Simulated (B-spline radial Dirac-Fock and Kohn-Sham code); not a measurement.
Cf⁶⁺: M4-N45N45 lines in intermediate coupling

System: Cf⁶⁺, [Rn] 5f6.

These are calculated numbers from a radial finite-basis atomic code; the model is Dirac-Fock ΔSCF + Breit + QED. The two-hole levels come from diagonalising the Coulomb interaction among the jj configurations; intensities are independent-particle Coulomb rates. Kinetic energies are from the vacuum level. Correlation and solid-state effects are left out. Open outer shells are spectators and are not coupled to the holes.

```
kinetic energy (eV)  J  leading jj holes (weight)  leading LS term (weight)  intensity (%)
             2339.5  0                N4N4 (0.99)                ³P0 (0.53)            8.4
             2352.4  2                N4N4 (1.00)                ³F2 (0.63)           25.7
             2407.0  4                N4N5 (1.00)                ¹G4 (0.85)           28.8
             2407.9  1                N4N5 (1.00)                ³P1 (1.00)            8.9
             2410.1  2                N4N5 (1.00)                ³P2 (0.51)           13.2
             2415.3  3                N4N5 (1.00)                ³F3 (1.00)           14.3
             2458.4  0                N5N5 (0.99)                ¹S0 (0.53)            0.1
             2469.3  2                N5N5 (1.00)                ¹D2 (0.49)            0.4
             2473.9  4                N5N5 (1.00)                ³F4 (0.85)            0.1
```

The strongest line, by its leading LS label ¹G4, lies at 2407.0 eV. The mean weight of the leading component is 1.00 in jj and 0.71 in LS coupling, so jj labels describe these levels better.

Run: 92 s of CPU time on 1 thread of Neoverse-N1 (shared host), peak memory 0.63 GiB.
